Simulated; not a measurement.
Relaxations of different proposals for one formula. C2H8F2Si2. Multiplicity 1 throughout.

Method: PBE0/def2-TZVP, restricted.

```json
[
 {"": "A", "start": "C[Si@@H](F)[SiH2]CF", "first stationary point": "minimum", "final structure": "same bonds", "point group": "C1", "ΔE (kcal/mol)": "56.3"},
 {"": "B", "start": "FC[Si@@H](F)C[SiH3]", "first stationary point": "minimum", "final structure": "same bonds", "point group": "C1", "ΔE (kcal/mol)": "53.9"},
 {"": "C", "start": "C[Si](C)(F)[SiH2]F", "first stationary point": "minimum", "final structure": "same bonds", "point group": "Cs", "ΔE (kcal/mol)": "0.0"},
 {"": "D", "start": "FC[SiH]([SiH3])CF", "first stationary point": "minimum", "final structure": "same bonds", "point group": "C1", "ΔE (kcal/mol)": "111.6"},
 {"": "E", "start": "FC(F)([SiH3])C[SiH3]", "first stationary point": "minimum", "final structure": "same bonds", "point group": "C1", "ΔE (kcal/mol)": "106.9"},
 {"": "F", "start": "F[SiH2]CC[SiH2]F", "first stationary point": "minimum", "final structure": "same bonds", "point group": "C1", "ΔE (kcal/mol)": "12.9"},
 {"": "G", "start": "C[SiH2][Si@@H](F)CF", "first stationary point": "minimum", "final structure": "same bonds", "point group": "C1", "ΔE (kcal/mol)": "57.0"}
]
```

ΔE is the electronic energy of the final structure above the lowest one found. Bonds are judged by distance (1.2 times the sum of covalent radii, 1.32 for bridging hydrogen, 1.5 where pieces are held stiffly; atoms across a flat four-ring of two O, N, S or halogen bridges, and doubly bridged s-block atoms, are not joined). A few starts can't show that the lowest structure is among them. Each isomer stands in the conformation that its start led to.
